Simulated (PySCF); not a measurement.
Al(H)(Cl)2(OH2) (AlCl2H3O), SMILES O.[Cl][AlH][Cl] (of its parts, which are bonded in the computed structure), neutral, multiplicity 1. Geometry: PBE0-D3(BJ)/def2-SVP.

Method: PBE0-D3(BJ)/def2-SVP run with PySCF 2.14.0.

Harmonic wavenumbers (cm⁻¹): 130, 141, 198, 260, 435, 455, 521, 553, 613, 615, 734, 1597, 2010, 3754, 3845. Rotational constants (GHz): 4.619, 1.971, 1.593; symmetry number 1.

Question: Work out the zero-point energy and the ideal-gas rigid-rotor harmonic-oscillator thermochemistry at 298.15 K and 1 atm.

Answer: ZPE = ½ Σ hcν = ½ × 15861 cm⁻¹ = 94.87 kJ/mol. H − E(el) = 114.54 kJ/mol. Entropy in J/(mol K): translation 168.13, rotation 115.05, vibration 56.27, total 339.45. G − E(el) = 13.34 kJ/mol. Cp = 97.44 J/(mol K). Modes under 150 cm⁻¹ make the vibrational entropy uncertain.
